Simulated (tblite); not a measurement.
A geometry optimisation, step by step.

Compound: C4H12GeOSi.
Atom-mapped SMILES: `[CH3:1][GeH:2]([CH3:3])[C@@H:4]1[CH2:5][O:6][SiH2:7]1` (hydrogens: H8, H9, H10 on C1; H11 on Ge2; H12, H13, H14 on C3; H15 on C4; H16, H17 on C5; H18, H19 on Si7)

Computed with GFN2-xTB (tblite), gas phase: L-BFGS steps from a force-field or distance-geometry start until the largest atomic force falls under 0.01 eV/Å. 8 of its 211 geometries are shown.

Step 0: E = -608.7866 eV, largest atomic force 2.619 eV/Å
```
atom  x, y, z in Å  |  force x, y, z in eV/Å
C1      1.130    1.790   -0.486    0.133   1.372  -0.663
Ge2     0.840   -0.103   -0.343    0.933  -0.766  -0.575
C3      2.325   -1.023    0.579    0.277  -0.591   0.219
C4     -0.827   -0.609    0.453   -0.357  -1.867   1.801
C5     -1.812   -0.995   -0.635    1.861  -0.891  -1.388
O6     -2.248    0.303   -0.965   -1.194   0.529   1.210
Si7    -2.115    0.674    0.690   -0.747   1.490  -0.480
H8      1.496    2.275    0.438   -0.494  -0.219  -0.470
H9      0.186    2.244   -0.865    0.675  -0.036   0.546
H10     1.884    2.002   -1.269   -0.272  -0.137   0.419
H11     0.846   -0.676   -1.790   -0.118   0.180   0.362
H12     1.934   -1.749    1.328    0.412   0.597  -0.470
H13     2.900   -1.598   -0.170   -0.164   0.293   0.507
H14     3.002   -0.309    1.065   -0.241  -0.401  -0.092
H15    -0.766   -1.334    1.292    0.282   0.171  -0.542
H16    -2.596   -1.682   -0.291    0.089   0.182  -0.416
H17    -1.217   -1.372   -1.505   -1.056  -0.297   0.229
H18    -1.688    2.009    1.041   -0.124   0.250  -0.092
H19    -3.282    0.163    1.427    0.105   0.140  -0.104
```

Step 30: E = -609.5771 eV, largest atomic force 0.138 eV/Å
```
atom  x, y, z in Å  |  force x, y, z in eV/Å
C1      1.178    1.768   -0.468    0.004  -0.003  -0.026
Ge2     0.899   -0.192   -0.342    0.015   0.048  -0.045
C3      2.419   -1.018    0.650   -0.029   0.002  -0.017
C4     -0.912   -0.668    0.340    0.124   0.054   0.029
C5     -1.922   -1.039   -0.749    0.001   0.070   0.048
O6     -2.885    0.003   -0.571   -0.013   0.025  -0.019
Si7    -2.163    0.728    0.725    0.047  -0.123   0.013
H8      1.375    2.205    0.508   -0.051  -0.032  -0.012
H9      0.301    2.249   -0.891    0.030   0.012   0.006
H10     2.024    1.991   -1.112    0.026  -0.030   0.021
H11     0.970   -0.722   -1.768   -0.045  -0.026  -0.032
H12     2.091   -1.738    1.394   -0.031   0.024  -0.003
H13     3.063   -1.536   -0.054    0.024  -0.004   0.029
H14     3.013   -0.258    1.149   -0.036  -0.012   0.018
H15    -0.829   -1.429    1.114   -0.033   0.011  -0.043
H16    -2.410   -2.004   -0.587    0.046   0.026  -0.071
H17    -1.533   -0.990   -1.774   -0.037  -0.027   0.126
H18    -1.756    2.106    0.471   -0.077  -0.036   0.000
H19    -2.935    0.554    1.955    0.035   0.023  -0.021
```

Step 60: E = -609.6093 eV, largest atomic force 0.043 eV/Å
```
atom  x, y, z in Å  |  force x, y, z in eV/Å
C1      1.219    1.774   -0.533   -0.006  -0.016   0.012
Ge2     0.920   -0.178   -0.429   -0.025  -0.020  -0.004
C3      2.357   -1.016    0.662   -0.019   0.015  -0.007
C4     -0.868   -0.632    0.301    0.010  -0.009   0.004
C5     -1.923   -1.024   -0.737   -0.005   0.003   0.015
O6     -2.949   -0.074   -0.443    0.023   0.000   0.032
Si7    -2.151    0.696    0.780    0.019   0.024  -0.020
H8      1.232    2.188    0.471    0.006   0.034   0.002
H9      0.433    2.270   -1.094    0.006  -0.015  -0.017
H10     2.171    1.996   -1.008    0.000   0.003   0.004
H11     0.968   -0.748   -1.842    0.009   0.003   0.007
H12     1.942   -1.758    1.339    0.019  -0.005  -0.010
H13     3.097   -1.508    0.037   -0.008   0.023   0.002
H14     2.866   -0.264    1.257    0.000  -0.012   0.012
H15    -0.760   -1.396    1.068    0.009  -0.027  -0.015
H16    -2.315   -2.035   -0.612   -0.021   0.009  -0.036
H17    -1.605   -0.887   -1.775    0.006  -0.016   0.019
H18    -1.865    2.090    0.465   -0.002   0.018  -0.017
H19    -2.779    0.514    2.084   -0.019  -0.009   0.019
```

Step 90: E = -609.6295 eV, largest atomic force 0.102 eV/Å
```
atom  x, y, z in Å  |  force x, y, z in eV/Å
C1      1.188    1.734   -0.623    0.010   0.007  -0.013
Ge2     0.901   -0.210   -0.410    0.035  -0.005   0.010
C3      2.358   -0.984    0.687    0.026  -0.024   0.019
C4     -0.875   -0.678    0.326   -0.023   0.018   0.008
C5     -1.942   -0.968   -0.733    0.002  -0.020   0.021
O6     -2.918    0.022   -0.401    0.035  -0.010  -0.052
Si7    -2.087    0.691    0.861   -0.082   0.017   0.014
H8      0.976    2.269    0.299    0.010  -0.044   0.019
H9      0.548    2.138   -1.402   -0.002   0.024  -0.013
H10     2.223    1.928   -0.895   -0.017   0.016  -0.031
H11     0.943   -0.835   -1.797    0.052  -0.019  -0.018
H12     2.075   -1.964    1.058    0.023  -0.035   0.018
H13     3.270   -1.095    0.108   -0.005   0.018  -0.018
H14     2.584   -0.352    1.542   -0.044   0.006   0.006
H15    -0.791   -1.482    1.054    0.031  -0.023  -0.040
H16    -2.393   -1.960   -0.657   -0.001   0.017  -0.011
H17    -1.602   -0.812   -1.764   -0.056   0.022   0.082
H18    -1.707    2.073    0.601   -0.014   0.038  -0.001
H19    -2.762    0.497    2.140    0.021  -0.004   0.001
```

Step 120: E = -609.6498 eV, largest atomic force 0.064 eV/Å
```
atom  x, y, z in Å  |  force x, y, z in eV/Å
C1      1.177    1.674   -0.694   -0.022   0.041  -0.015
Ge2     0.916   -0.264   -0.413   -0.013  -0.004  -0.063
C3      2.366   -0.962    0.745   -0.004  -0.037  -0.011
C4     -0.883   -0.679    0.305    0.022   0.023   0.022
C5     -1.968   -0.912   -0.748   -0.022   0.006  -0.009
O6     -2.904    0.110   -0.396    0.024  -0.034   0.002
Si7    -2.058    0.708    0.889    0.033  -0.001  -0.014
H8      1.040    2.209    0.243    0.034   0.000   0.004
H9      0.459    2.067   -1.409    0.017  -0.009  -0.003
H10     2.177    1.883   -1.064   -0.032  -0.005   0.001
H11     1.012   -0.949   -1.773    0.019   0.001   0.025
H12     2.293   -2.039    0.870   -0.016   0.024   0.007
H13     3.335   -0.742    0.304   -0.005   0.008   0.019
H14     2.328   -0.502    1.728   -0.005   0.001  -0.004
H15    -0.813   -1.508    1.006   -0.012  -0.012   0.006
H16    -2.456   -1.885   -0.681   -0.005  -0.026  -0.003
H17    -1.639   -0.753   -1.779    0.006   0.027  -0.004
H18    -1.703    2.106    0.679    0.017  -0.020   0.014
H19    -2.687    0.446    2.180   -0.037   0.016   0.027
```

Step 150: E = -609.6593 eV, largest atomic force 0.073 eV/Å
```
atom  x, y, z in Å  |  force x, y, z in eV/Å
C1      1.146    1.635   -0.792   -0.010   0.008  -0.013
Ge2     0.924   -0.294   -0.422    0.040  -0.004  -0.042
C3      2.338   -0.918    0.823   -0.039   0.024   0.000
C4     -0.877   -0.717    0.282    0.042  -0.034  -0.015
C5     -1.970   -0.842   -0.782    0.034  -0.001   0.045
O6     -2.884    0.155   -0.330   -0.034   0.052  -0.005
Si7    -1.999    0.663    0.973   -0.056  -0.002  -0.047
H8      1.123    2.199    0.138    0.025   0.001  -0.067
H9      0.355    2.007   -1.438    0.004  -0.010   0.039
H10     2.096    1.819   -1.288   -0.008   0.021   0.045
H11     1.075   -1.027   -1.754    0.002  -0.011   0.052
H12     2.361   -2.003    0.875   -0.002   0.001   0.013
H13     3.317   -0.574    0.503   -0.009  -0.004   0.001
H14     2.153   -0.534    1.824    0.012  -0.008  -0.034
H15    -0.827   -1.599    0.915   -0.006  -0.007   0.015
H16    -2.467   -1.814   -0.801   -0.013   0.019  -0.018
H17    -1.640   -0.591   -1.796   -0.011  -0.001   0.026
H18    -1.560    2.048    0.823   -0.009  -0.032   0.018
H19    -2.673    0.396    2.240    0.037  -0.011  -0.013
```

Step 180: E = -609.6768 eV, largest atomic force 0.055 eV/Å
```
atom  x, y, z in Å  |  force x, y, z in eV/Å
C1      1.061    1.468   -1.065   -0.025   0.008  -0.007
Ge2     0.946   -0.405   -0.442   -0.005   0.013   0.053
C3      2.253   -0.733    1.010   -0.034  -0.008  -0.023
C4     -0.884   -0.834    0.172    0.018   0.026   0.017
C5     -1.973   -0.559   -0.866    0.003   0.028   0.010
O6     -2.732    0.443   -0.188   -0.027  -0.004   0.006
Si7    -1.829    0.470    1.196    0.005  -0.038   0.002
H8      1.024    2.146   -0.215    0.042  -0.009  -0.019
H9      0.239    1.725   -1.728    0.008  -0.039   0.009
H10     1.990    1.639   -1.603   -0.004   0.017   0.034
H11     1.280   -1.318   -1.617   -0.004   0.000  -0.011
H12     2.416   -1.795    1.163    0.002   0.000   0.001
H13     3.208   -0.273    0.777    0.052  -0.006  -0.007
H14     1.894   -0.310    1.944   -0.018   0.025   0.010
H15    -0.932   -1.844    0.573    0.002  -0.006  -0.012
H16    -2.612   -1.414   -1.089   -0.014  -0.010   0.001
H17    -1.599   -0.140   -1.803   -0.021  -0.010  -0.049
H18    -1.204    1.770    1.413    0.002   0.008   0.006
H19    -2.556   -0.029    2.361    0.019   0.006  -0.021
```

Step 210: E = -609.6834 eV, largest atomic force 0.008 eV/Å
```
atom  x, y, z in Å  |  force x, y, z in eV/Å
C1      1.079    1.458   -1.119   -0.002  -0.001  -0.002
Ge2     0.957   -0.401   -0.464    0.002  -0.004   0.002
C3      2.209   -0.676    1.043    0.003  -0.004   0.005
C4     -0.880   -0.851    0.110    0.001  -0.001   0.000
C5     -1.994   -0.493   -0.875   -0.001   0.002   0.002
O6     -2.734    0.451   -0.098   -0.003  -0.003   0.001
Si7    -1.793    0.367    1.258    0.001   0.001  -0.005
H8      0.900    2.157   -0.306    0.003  -0.001   0.002
H9      0.350    1.656   -1.899   -0.002  -0.001  -0.003
H10     2.067    1.657   -1.525    0.003   0.007  -0.001
H11     1.348   -1.335   -1.606    0.000   0.000   0.001
H12     2.196   -1.707    1.385   -0.002   0.005   0.000
H13     3.228   -0.431    0.756   -0.005   0.002  -0.002
H14     1.928   -0.039    1.878    0.003  -0.004  -0.001
H15    -0.930   -1.890    0.429    0.002   0.000  -0.001
H16    -2.642   -1.330   -1.141   -0.002   0.002  -0.003
H17    -1.654   -0.005   -1.793    0.001  -0.002   0.003
H18    -1.160    1.646    1.561    0.001  -0.001   0.002
H19    -2.484   -0.225    2.400   -0.001   0.002   0.001
```

Task: Summarise the path.

Result: The energy falls by 86.53 kJ/mol from step 0 to step 210; nine tenths of that is first reached at step 38. It falls at every step. The largest force goes from 2.619 to 0.008 eV/Å. Among the bonds C4–Si7 changes most, from 1.833 to 1.906 Å; the atoms move by 0.948 Å rms after alignment.

Task: Follow the three bonds and two angles with the largest change from start to end.

Result: 
| step | E above end (kJ/mol) | largest force (eV/Å) | C4–Si7 (Å) | Ge2–C4 (Å) | C1–Ge2 (Å) | C5–O6–Si7 (°) | C4–C5–H17 (°) |
| --- | --- | --- | --- | --- | --- | --- | --- |
| 0 | 86.53 | 2.619 | 1.833 | 1.915 | 1.921 | 87.0 | 107.3 |
| 9 | 33.01 | 0.410 | 1.894 | 1.982 | 1.980 | 93.4 | 116.8 |
| 18 | 20.19 | 0.413 | 1.911 | 1.995 | 1.988 | 94.9 | 117.0 |
| 27 | 11.37 | 0.190 | 1.906 | 1.988 | 1.975 | 96.1 | 115.1 |
| 37 | 8.89 | 0.085 | 1.910 | 1.989 | 1.979 | 96.5 | 114.0 |
| 46 | 8.03 | 0.057 | 1.912 | 1.984 | 1.975 | 96.7 | 113.8 |
| 55 | 7.42 | 0.068 | 1.911 | 1.981 | 1.978 | 96.9 | 114.0 |
| 64 | 6.97 | 0.040 | 1.910 | 1.983 | 1.977 | 96.7 | 114.3 |
| 73 | 6.78 | 0.051 | 1.909 | 1.981 | 1.979 | 96.8 | 114.2 |
| 82 | 6.06 | 0.096 | 1.909 | 1.982 | 1.980 | 96.7 | 114.0 |
| 91 | 4.98 | 0.117 | 1.905 | 1.978 | 1.979 | 96.7 | 114.6 |
| 100 | 4.30 | 0.047 | 1.909 | 1.983 | 1.978 | 96.6 | 113.9 |
| 110 | 3.75 | 0.059 | 1.912 | 1.984 | 1.975 | 96.7 | 114.3 |
| 119 | 3.29 | 0.042 | 1.910 | 1.982 | 1.975 | 96.7 | 114.4 |
| 128 | 2.76 | 0.053 | 1.910 | 1.981 | 1.979 | 96.8 | 114.3 |
| 137 | 2.61 | 0.017 | 1.908 | 1.980 | 1.977 | 96.7 | 114.1 |
| 146 | 2.53 | 0.038 | 1.911 | 1.980 | 1.976 | 96.7 | 114.2 |
| 155 | 1.87 | 0.072 | 1.911 | 1.980 | 1.977 | 96.6 | 114.3 |
| 164 | 1.29 | 0.064 | 1.908 | 1.978 | 1.976 | 96.7 | 114.1 |
| 173 | 1.04 | 0.050 | 1.907 | 1.973 | 1.973 | 96.7 | 114.5 |
| 183 | 0.41 | 0.067 | 1.906 | 1.975 | 1.977 | 96.8 | 114.5 |
| 192 | 0.15 | 0.038 | 1.907 | 1.976 | 1.976 | 96.8 | 114.7 |
| 201 | 0.04 | 0.026 | 1.907 | 1.975 | 1.975 | 96.8 | 114.8 |
| 210 | 0.00 | 0.008 | 1.906 | 1.976 | 1.975 | 96.8 | 114.7 |

What follows is the cost of the whole relaxation. On Arm Neoverse N1, one thread (shared host), this took 3.1 s wall.
